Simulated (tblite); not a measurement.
C₆H₅ClNO (doublet state).
Atom-mapped SMILES: `[CH3:1][O:2][c:3]1[cH:4][c:5][n:6][c:7]([Cl:8])[cH:9]1` (hydrogens: H10, H11, H12 on C1; H13 on C4; H14 on C9)

Cartesian coordinates in Å at the GFN2-xTB level; atoms count from 1:
```xyz
14
C6H5ClNO angstrom
C     -2.212   -0.521   -0.074
O     -1.424    0.643   -0.206
C     -0.087    0.544   -0.096
C      0.637    1.745   -0.236
C      1.993    1.629   -0.117
N      2.653    0.548    0.104
C      1.994   -0.589    0.234
Cl     2.906   -2.014    0.524
C      0.611   -0.643    0.142
H     -3.241   -0.191   -0.205
H     -2.097   -0.970    0.917
H     -1.966   -1.260   -0.842
H      0.121    2.670   -0.422
H      0.112   -1.590    0.255
```

Computed with GFN2-xTB (tblite): harmonic, unscaled wavenumbers at the GFN2-xTB geometry, gas phase. Against measured fundamentals such values can be off by several per cent, at times by over 20. One conformer, not necessarily the lowest. Open shells enter through the occupations alone, without spin polarisation, and single modes of such species can be off by tens of per cent.

Harmonic wavenumbers (cm⁻¹): 98.2, 152.7, 172.5, 191.6, 247.4, 314.2, 393.0, 437.0, 440.3, 524.0, 547.0, 647.5, 664.8, 793.2, 843.0, 847.9, 954.9, 1053.3, 1089.2, 1115.9, 1138.8, 1152.4, 1256.9, 1272.2, 1353.1, 1396.1, 1443.1, 1465.7, 1474.0, 1496.6, 1602.4, 2948.6, 2958.6, 3034.4, 3120.9, 3128.1.

A = 2579, B = 963.3, C = 704.5 MHz; mass 142.006 u (most abundant isotopes); point group Cs, symmetry number 1; spin multiplicity 2.

Task: Zero-point energy?

Result: ½Σν̃ = 20885 cm⁻¹ = 249.84 kJ/mol.

Task: What is S at 298.15 K and 1 bar for an ideal gas of classical rigid rotors and harmonic oscillators?

Result: Translation 170.66, rotation 123.84, vibration 81.60, spin (R ln 2) 5.76: S = 381.9 J/(mol K).

Task: And Cp and H(298.15 K) − H(0)?

Result: Cp = 133.62 J/(mol K), of which vibrations give 100.36 (their classical limit is 36 R = 299.3); H(298.15 K) − H(0) = 24.15 kJ/mol without the zero-point energy, 14.23 from vibrations.

Task: Blend soft modes into free rotors: weight 1/[1 + (100 cm⁻¹/ν̃)⁴] for the oscillator and the rest for a rotor with moment μB/(μ + B), μ = h/(8π²ν), B = 10⁻⁴⁴ kg m². What vibrational entropy results?

Result: 80.16 J/(mol K) in place of 81.60, which changes −T·S at 298.15 K by +0.43 kJ/mol.

Task: What must be added to the electronic energy to get the Gibbs energy at 298.15 K and 1 bar?

Result: ZPE + [H(298.15 K) − H(0)] − T·S = 249.84 + 24.15 − 113.85 = 160.14 kJ/mol.

Task: Which modes carry the vibrational entropy at 298.15 K?

Result: 98.2 cm⁻¹: 14.60; 152.7 cm⁻¹: 11.04; 172.5 cm⁻¹: 10.08; 191.6 cm⁻¹: 9.26; 247.4 cm⁻¹: 7.32; 314.2 cm⁻¹: 5.61 J/(mol K); the other 30 give 23.71 together.

Hindered rotation and anharmonicity are outside this model. Other conformers, if any are populated, would add a mixing term that is left out.

Time and hardware: the GFN2-xTB harmonic vibrations run behind this (14 atoms in its input) took 0.51 s on one thread of Arm Neoverse V1. The host was shared with other jobs.
